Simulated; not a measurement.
Results at the PBE0-D4/def2-TZVP geometry: size of the dipole moment (PBE/def2-TZVPP) 1.49 D; HOMO–LUMO gap (ωB97M-V/def2-TZVPP) 11.86 eV; HOMO energy (PBE0/def2-TZVPP) -7.10 eV.

Each molecule was computed in one conformer, which needn't be the lowest.

**Question.** Which molecule gave them?
A. `[SiH3]N[SiH2][SiH2]Cl`
B. `[AlH2]/[CH]=C/B[SiH3]`
C. `C#CCCN`
D. `F[Si]1([SiH3])[CH2][AlH]1`

**Answer.** C. The others give `[AlH2]/[CH]=C/B[SiH3]`: 1.22, 8.80, -7.70; `F[Si]1([SiH3])[CH2][AlH]1`: 1.92, 7.78, -6.23; `[SiH3]N[SiH2][SiH2]Cl`: 1.61, 10.66, -7.51.

Wall-clock time of a run on species here: PBE0-D4/def2-TZVP vibrational analysis, 4 min. It ran on 4 threads (processor not recorded). Development build of the program.
